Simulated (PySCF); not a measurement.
Mean polarisability (bohr³) of eight silicon and germanium compounds: PBE beside HF, computed with PySCF for isolated molecules in the bases named; differences from unrounded values. The eight are the first of their class met in an unordered collection, after screening for sound electronic states; none was chosen by its value. Each molecule has one DFT geometry for both levels.

```
molecule                                                      basis    HF   PBE  difference
--------------------------------------------------------  ---------  ----  ----  ----------
CH₃FO₃Si, SMILES O(C=O)[Si@H](F)O                         def2-TZVP  37.4  44.4         6.9
C2H9NOSi2, SMILES C(=N/[SiH2]C)/[SiH2]O                   def2-TZVP  80.0     ?           ?
CH6O2Si2, SMILES O=C([SiH3])[SiH2]O                       def2-TZVP  64.5  77.0        12.5
Si(H)(Cl)(Br)(vinyl) (C2H4BrClSi), SMILES C=C[SiH](Cl)Br  def2-TZVP  75.5  82.0         6.5
Si(Cl)3(SiH3) (Cl3H3Si2), SMILES [SiH3][Si](Cl)(Cl)Cl     def2-TZVP  81.7  92.0        10.3
CHF₂NO₂Si, SMILES O=C=N[Si](O)(F)F                        def2-TZVP  39.0     ?           ?
H8N2Si2, SMILES N[SiH](N)[SiH3]                           def2-TZVP  65.5     ?           ?
FGeH6NSi, SMILES F[SiH2][NH][GeH3]                        def2-TZVP  56.2  64.6         8.3
```

**Question.** Fill in the missing entries. (An estimate is asked for; the answer gives what the named calculation found.)

**Answer.** 
- CHF₂NO₂Si, SMILES O=C=N[Si](O)(F)F, PBE: 46.0
- CHF₂NO₂Si, SMILES O=C=N[Si](O)(F)F, difference: 7.1
- C2H9NOSi2, SMILES C(=N/[SiH2]C)/[SiH2]O, PBE: 91.8
- C2H9NOSi2, SMILES C(=N/[SiH2]C)/[SiH2]O, difference: 11.7
- H8N2Si2, SMILES N[SiH](N)[SiH3], PBE: 75.4
- H8N2Si2, SMILES N[SiH](N)[SiH3], difference: 9.9

PBE lies below HF in 0 and above it in 8 of the eight; the mean signed difference is 9.2 and the largest 12.5 bohr³.
